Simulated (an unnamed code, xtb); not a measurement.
One start relaxed at several levels (xtb for GFN2-xTB, else the unnamed code in def2-TZVP; correlated levels with the program's default frozen cores; the unnamed code runs restricted): CH2(SiH3)2, start shape: trigonal monopyramidal, Si at the apex.

```xyz
11

C     -0.2075    -1.0302    -0.0746
Si     0.3497     0.1509     1.1686
H      0.5760    -0.5518     2.4513
H      1.6129     0.7795     0.7218
H     -0.6817     1.1958     1.3547
Si    -0.3026     0.2963    -1.2922
H      0.1024     1.5736    -0.6638
H      0.6030    -0.0054    -2.4232
H     -1.6916     0.4109    -1.7903
H     -1.0287    -1.2558     0.5078
H      0.6682    -1.5637     0.0398
```
Charge 0, spin multiplicity 1.

MP2 started from a stationary point reached with PBE0/def2-TZVP. The start has about Cs symmetry, which a relaxation tends to keep; saddle points are then followed down their imaginary modes, and whether a run stops on one can hang on numerical noise. Bonds are judged by distance (1.2 times the sum of covalent radii, 1.32 for bridging hydrogen, 1.5 where pieces are held stiffly; atoms across a flat four-ring of two O, N, S or halogen bridges, and doubly bridged s-block atoms, are not joined).

```json
[
 {"level": "GFN2-xTB", "first stationary point": "first-order saddle, 112i cm⁻¹", "lowering from it (kcal/mol)": "1.1", "final structure": "same bonds, tetrahedral", "point group": "C2v", "C–Si bonds (Å)": "1.899", "C–H bonds (Å)": "1.091", "Si–H bonds (Å)": "1.464 to 1.467", "lowest mode (cm⁻¹)": "103", "rough cost (core-s, shared machine)": "-"},
 {"level": "PBE", "first stationary point": "first-order saddle, 111i cm⁻¹", "lowering from it (kcal/mol)": "1.0", "final structure": "same bonds, tetrahedral", "point group": "C2v", "C–Si bonds (Å)": "1.885", "C–H bonds (Å)": "1.102", "Si–H bonds (Å)": "1.496 to 1.497", "lowest mode (cm⁻¹)": "75", "rough cost (core-s, shared machine)": "300"},
 {"level": "PBE0", "first stationary point": "first-order saddle, 114i cm⁻¹", "lowering from it (kcal/mol)": "1.0", "final structure": "same bonds, tetrahedral", "point group": "C2v", "C–Si bonds (Å)": "1.873", "C–H bonds (Å)": "1.095", "Si–H bonds (Å)": "1.488", "lowest mode (cm⁻¹)": "76", "rough cost (core-s, shared machine)": "600"},
 {"level": "MP2", "first stationary point": "first-order saddle, 123i cm⁻¹", "lowering from it (kcal/mol)": "1.2", "final structure": "same bonds, tetrahedral", "point group": "C2v", "C–Si bonds (Å)": "…", "C–H bonds (Å)": "1.095", "Si–H bonds (Å)": "…", "lowest mode (cm⁻¹)": "75", "rough cost (core-s, shared machine)": "1000 (from a pre-relaxed start)"}
]
```

### Question
Estimate the withheld MP2 entries.

### Answer

- MP2, C–Si bonds (Å): 1.875
- MP2, Si–H bonds (Å): 1.480
